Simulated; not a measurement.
Input:

Input:
```yaml
crystal:
  periodic: [false, false, false]
  atoms:
    - {symbol: Rb, position_ang: [-0.00000000, -0.00000000, -0.67636361]}
    - {symbol: F, position_ang: [0.00000000, 0.00000000, 2.78060594]}
basis:
  gaussian:
    orbitals: def2-TZVPD
hamiltonian:
  xc: {name: SVWN5}
total_charge: 1
magnetization: {spin_polarized: true, initial_magnetization: 1}
output: {forces: true}
```

Question: Which total energy does the run end on?

Answer: -122.94032 Eh (SVWN5/def2-TZVPD). The basis has 73 functions.
